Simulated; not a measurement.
Results of a calculation; reference values are marked as such.
All-electron atom: the seaborgium ion Sg10+ in [Hg] 5f10 6p4 7s2 (not the ground configuration).

Level of theory: Dirac Kohn-Sham, PBE, spin-unpolarised, spherical densities, point nucleus; open shells fill j = l - 1/2 first (a radial shooting solver on a logarithmic mesh with Libxc functionals).

Energy parts (hartree):
| part | energy |
|---|---|
| total | -40795.8237 |
| kinetic | 55829.7305 |
| electron-nucleus | -110155.5074 |
| Hartree | 14152.5997 |
| exchange-correlation | -622.6465 |

Orbitals (lengths in bohr, moments of r in powers of bohr):
\begin{tabular}{lrrrrr}
orbital & occ. & eigenvalue (hartree) & <r^4> & <r> & <1/r> \\ \hline
1s1/2 & 2 & -6104.967 & 8.679e-08 & 0.01081 & 165.8 \\
2s1/2 & 2 & -1213.513 & 0.00001085 & 0.04451 & 43.44 \\
2p1/2 & 2 & -1174.018 & 5.908e-06 & 0.03519 & 43.14 \\
2p3/2 & 4 & -880.1701 & 0.00001510 & 0.04758 & 26.91 \\
3s1/2 & 2 & -324.6823 & 0.0003884 & 0.1172 & 15.37 \\
3p1/2 & 2 & -307.0518 & 0.0003211 & 0.1092 & 15.21 \\
3p3/2 & 4 & -236.8651 & 0.0006322 & 0.1313 & 10.88 \\
3d3/2 & 4 & -211.2100 & 0.0003854 & 0.1122 & 10.78 \\
3d5/2 & 6 & -198.4696 & 0.0004606 & 0.1184 & 10.07 \\
4s1/2 & 2 & -94.46139 & 0.007407 & 0.2521 & 6.556 \\
4p1/2 & 2 & -86.26846 & 0.007299 & 0.2486 & 6.419 \\
4p3/2 & 4 & -66.70499 & 0.01316 & 0.2897 & 4.946 \\
4d3/2 & 4 & -54.44638 & 0.01276 & 0.2819 & 4.776 \\
4d5/2 & 6 & -51.12459 & 0.01479 & 0.2932 & 4.524 \\
4f5/2 & 6 & -34.99665 & 0.01277 & 0.2735 & 4.301 \\
4f7/2 & 8 & -34.04236 & 0.01368 & 0.2788 & 4.207 \\
5s1/2 & 2 & -27.93473 & 0.1120 & 0.5038 & 3.009 \\
5p1/2 & 2 & -24.44542 & 0.1258 & 0.5157 & 2.889 \\
5p3/2 & 4 & -19.04741 & 0.2245 & 0.5969 & 2.325 \\
5d3/2 & 4 & -14.07481 & 0.3071 & 0.6368 & 2.124 \\
5d5/2 & 6 & -13.27495 & 0.3566 & 0.6614 & 2.024 \\
5f5/2 & 6 & -7.47587 & 0.7734 & 0.7763 & 1.665 \\
5f7/2 & 4 & -7.31370 & 0.8313 & 0.7908 & 1.630 \\
6s1/2 & 2 & -9.28821 & 1.758 & 1.011 & 1.380 \\
6p1/2 & 2 & -8.03297 & 2.265 & 1.073 & 1.284 \\
6p3/2 & 2 & -6.75125 & 3.937 & 1.236 & 1.070 \\
7s1/2 & 2 & -4.37716 & 20.37 & 1.884 & 0.7139 \\
\end{tabular}

The highest occupied level is 7s1/2 at -119.11 eV. The density falls to 0.001 e/bohr^3 at r = 3.13 bohr. Summed over all electrons, <r^2> = 33.85 bohr^2, which gives a Langevin (diamagnetic) susceptibility term of -26.8 x 10^-6 cm^3/mol.

Run time: the run behind this needed 0.28 s of wall time on one thread (processor not recorded).
